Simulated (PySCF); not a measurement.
Unrelated species, one level of theory. The calculation used TDDFT CAM-B3LYP/def2-SVPD, vertical, gas phase, core orbitals frozen in the response in PySCF. Geometries: PBE0-D3(BJ)/def2-SVP; one conformer of each isolated species. Triplets are in the Tamm–Dancoff approximation. Atoms past krypton carry core potentials; spin–orbit coupling is left out. Ions are computed without counter-ions or solvent.

Problem. Rank by computed HOMO energy, highest first.
A. `OB(O)B1OCCO1`
B. `C=C(OC(C)=O)[Se]C`
C. `O[B](O)[GeH2][CH2][GeH3]`
D. `[SiH3][Cu]<-[S]1CCCC1`
E. `CC(C)[O][Ti]([Cl])([Cl])[Cl]`
F. `[F][Mo]([F])([F])([F])=[S]`
G. `[Br][Cu-][Br]`
H. `C[CH](C)[AlH-]1[Cl+][AlH2-][Cl+]1`

Solution. G (-3.80 eV), D (-7.19 eV), B (-7.46 eV), H (-8.78 eV), C (-9.34 eV), A (-9.62 eV), E (-10.39 eV), F (-11.12 eV).

```tsv
SMILES	HOMO (eV)	S1 (eV)	f (S1)	LUMO (eV)	α (au)	S1 mainly
[Br][Cu-][Br]	-3.80	4.55	0.000	3.73	80.3	H-1/H→L (≥77%)
[SiH3][Cu]<-[S]1CCCC1	-7.19	4.66	0.054	0.18	125.5	H→L (87%)
C=C(OC(C)=O)[Se]C	-7.46	4.75	0.000	0.63	96.8	H→L+1 (76%)
C[CH](C)[AlH-]1[Cl+][AlH2-][Cl+]1	-8.78	6.04	0.003	0.09	115.5	H→L (82%)
O[B](O)[GeH2][CH2][GeH3]	-9.34	6.87	0.024	0.11	98.5	H→L+1 (61%)
OB(O)B1OCCO1	-9.62	6.85	0.020	0.60	62.7	H-1→L (96%)
CC(C)[O][Ti]([Cl])([Cl])[Cl]	-10.39	4.59	0.000	-2.03	121.2	H→L (61%)
[F][Mo]([F])([F])([F])=[S]	-11.12	3.44	0.001	-3.57	61.4	H-1/H→L (100%)
```

H and L stand for HOMO and LUMO. A slash joins orbitals within 0.01 eV of each other, whose weights are summed (≥ marks a lower bound).

- `[Br][Cu-][Br]`: for S1 the Löwdin share of copper is 40% in HOMO and 72% in LUMO.
- `[SiH3][Cu]<-[S]1CCCC1`: for S1 the Löwdin share of copper is 31% in HOMO and 27% in LUMO.
- `C=C(OC(C)=O)[Se]C`: Löwdin shares by element: HOMO selenium 54%, carbon 39% or more; LUMO carbon 50% or more, oxygen 22% or more (atoms not listed hold the other 29%).
- `C[CH](C)[AlH-]1[Cl+][AlH2-][Cl+]1`: Löwdin shares by element: HOMO carbon 52%, aluminium 17% or more (atoms not listed hold the other 30%); LUMO aluminium 41%, chlorine 33% (atoms not listed hold the other 27%).
- `O[B](O)[GeH2][CH2][GeH3]`: Löwdin shares by element: HOMO germanium 33%, carbon 24%, boron 17% (atoms not listed hold the other 26%); LUMO oxygen 37%, boron 30%, hydrogen 12% or more (atoms not listed hold the other 21%).
- `OB(O)B1OCCO1`: Löwdin shares by element: HOMO oxygen 58% or more, carbon 18% (atoms not listed hold the other 24%); LUMO boron 52%, oxygen 24% or more (atoms not listed hold the other 24%).
- `CC(C)[O][Ti]([Cl])([Cl])[Cl]`: for S1 the Löwdin share of titanium is at most 12% in HOMO and 76% in LUMO (ligand-to-metal charge transfer by this measure).
- `[F][Mo]([F])([F])([F])=[S]`: for S1 the Löwdin share of molybdenum is 18% in HOMO and 70% in LUMO.

Timing: 8 timed runs behind this (TDDFT CAM-B3LYP/def2-SVPD; inputs of 3 to 18 atoms) took 14 s to 9.2 min of wall time each (median 2.7 min), on one thread of various Arm Neoverse and Intel Xeon processors (where recorded). Some hosts were shared with other jobs, which can slow a run.
